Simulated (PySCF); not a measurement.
C₃H₆ClFSi.
SMILES with atom numbers: `[F:1][Si:2]1([Cl:3])[CH2:4][CH2:5][CH2:6]1` (hydrogens: H7, H8 on C4; H9, H10 on C5; H11, H12 on C6)

Computed by this run: PySCF, PBE0-D3(BJ)/def2-SVP geometry optimisation, gas phase; density fitting, grid level 1; the optimiser is geomeTRIC in internal coordinates, started from a GFN2-xTB structure with every atom displaced at random (about 0.01 Å).

Step 0: E = -26304.4190 eV
```
atom  x, y, z in Å  |  force x, y, z in eV/Å
F1      2.4773    0.0560    0.7315   -0.518   0.031  -0.471
Si2     1.2597   -0.0411   -0.3741   -0.801   0.558   1.986
Cl3     2.1808   -0.2205   -2.1446    0.333  -0.108  -0.963
C4     -0.1256   -1.1745    0.1656   -0.671  -0.591  -0.366
C5     -1.1031    0.0260    0.3277    1.247   0.257   1.040
C6     -0.1669    1.1936   -0.0868    0.399  -0.082   0.201
H7      0.0097   -1.7339    1.0879    0.271  -0.277   0.361
H8     -0.5024   -1.8837   -0.5801    0.116  -0.242  -0.159
H9     -1.4443    0.1450    1.3860    0.154  -0.124  -0.554
H10    -1.9842   -0.0377   -0.2925   -0.511  -0.134  -0.461
H11    -0.5345    1.7259   -0.9475   -0.156   0.531  -0.710
H12    -0.0031    1.9220    0.7139    0.137   0.182   0.096
```

Step 1: E = -26304.5377 eV
```
atom  x, y, z in Å  |  force x, y, z in eV/Å
F1      2.4310    0.2243    0.7931    0.423  -0.248   0.165
Si2     1.2464   -0.0389   -0.2628   -0.897   0.207  -0.791
Cl3     1.9950   -0.2874   -2.1753    0.226   0.032   0.192
C4     -0.1364   -1.2330    0.1605    0.090   0.018   0.439
C5     -1.0537    0.0224    0.3215   -0.115   0.090   0.162
C6     -0.1273    1.2137   -0.0835   -0.075   0.040  -0.005
H7     -0.0120   -1.8351    1.0755   -0.069   0.070  -0.019
H8     -0.4722   -1.9088   -0.6352    0.168  -0.034  -0.156
H9     -1.4186    0.1286    1.3546    0.068  -0.021   0.020
H10    -1.9526   -0.0244   -0.3118    0.075  -0.084  -0.065
H11    -0.4834    1.7681   -0.9648    0.160  -0.090  -0.046
H12     0.0472    1.9475    0.7153   -0.055   0.020   0.104
```

Q: Estimate the geometry and energy of step 2. (The exact step hangs on the optimiser's Hessian estimate; all steps are aligned on step 1, rigid shifts and turns removed.)

A: E = -26304.5904 eV, largest force 0.394 eV/Å
```
atom  x, y, z in Å  |  force x, y, z in eV/Å
F1      2.4367    0.1559    0.7696    0.174  -0.084   0.016
Si2     1.2252   -0.0279   -0.2864   -0.301   0.019  -0.254
Cl3     2.0237   -0.2784   -2.1751    0.092   0.053   0.118
C4     -0.1354   -1.2228    0.1721    0.039  -0.015   0.144
C5     -1.0620    0.0270    0.3262   -0.080   0.019   0.036
C6     -0.1408    1.2247   -0.0821   -0.048   0.032   0.089
H7     -0.0076   -1.8144    1.0913    0.009   0.037  -0.013
H8     -0.4455   -1.9079   -0.6294    0.031   0.002  -0.037
H9     -1.4242    0.1314    1.3602    0.037   0.006  -0.012
H10    -1.9538   -0.0416   -0.3141    0.025  -0.006  -0.033
H11    -0.4770    1.7766   -0.9708    0.031  -0.045  -0.044
H12     0.0241    1.9546    0.7256   -0.009  -0.016  -0.011
```

The energy changes by -0.0527 eV. The first-order estimate −F·Δx gives -0.0798 eV and the mean of the old and new forces, exact on a quadratic surface, -0.0534 eV. The step makes an angle of 59° with the force vector and moves no atom by more than 0.073 Å.

What follows is the cost of the whole optimisation. On an Arm Neoverse V1 with one thread, no GPU, shared host, this took 62 s wall and 0.48 GiB of memory at its peak.
